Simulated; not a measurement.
Reactions of CH$_{7}$FSi$_{2}$, SMILES `C[SiH2][SiH2]F`.

Computed with an electronic-structure code on PBE0-D4/def2-TZVP structures; ΔE is electronic, products minus reactants. CBS: MP2 limit from def2 TZ/QZ plus the TZ coupled-cluster correction, frozen cores. This one scheme is used for every species. DFT in def2-TZVPP. For As, Br, Ge outer-core shells are correlated without core-valence functions, which leaves a few kJ/mol of doubt a bond. Scalar relativity is left out up to krypton. Each species was taken in one conformer, which may not be the lowest.

| reaction | B2PLYP (kJ/mol) | CCSD(T)/CBS(def2) (kJ/mol) |
| --- | --- | --- |
| `C[SiH2][SiH2]F` + `C[S][Al]([CH3])[Cl]` → `C[SiH2][SiH](C)F` + `C[S][AlH][Cl]` | 3 | 2 |
| `C[SiH2][SiH2]F` + `NC(F)S` → `F[SiH2]C(F)S` + `C[SiH2]N` | -86 | -88 |
| `C[SiH2][SiH2]F` + `SS` → `F[SiH2]SS` + `C[SiH3]` | -73 | -74 |
| `C[SiH2][SiH2]F` + `F[SiH](Cl)[GeH3]` → `C[SiH](F)[SiH2]F` + `Cl[SiH2][GeH3]` | 7 | 7 |
| `C[SiH2][SiH2]F` + `C=C[SiH](Cl)Br` → `C[SiH2][SiH](F)Cl` + `C=C[SiH2]Br` | -9 | -8 |
| `C[SiH2][SiH2]F` + `B[SiH]([SiH3])Cl` → `F[SiH2][SiH2]Cl` + `B[SiH](C)[SiH3]` | 5 | 4 |
| `C[SiH2][SiH2]F` + `CCC` → `CC[SiH2]C` + `C[SiH2]F` | -49 | -50 |
| `C[SiH2][SiH2]F` + `C#CCC` → `C#C[SiH2][SiH2]C` + `CCF` | 141 | 142 |
| `C[SiH2][SiH2]F` + `[SiH3]CB[AsH2]` → `C[SiH2][SiH2][AsH2]` + `FBC[SiH3]` | -39 | -36 |
| `C[SiH2][SiH2]F` + `B[SiH2]Cl` → `B[SiH2]C` + `F[SiH2][SiH2]Cl` | 6 | 6 |

Largest T1 diagnostic: 0.013, for `B[SiH](C)[SiH3]`.

Wall times of runs on species here (4 to 14 atoms): PBE0-D4/def2-TZVPP single point (30 runs), 0.65 to 4.7 s each; PBE0-D4/def2-TZVP vibrational analysis (25 runs), 11 s to 3.1 min each. They ran on 2 to 4 threads of various AMD EPYC, Arm Neoverse and Intel Xeon processors (where recorded). Some hosts were shared, so the times are rough. The program was a development build.
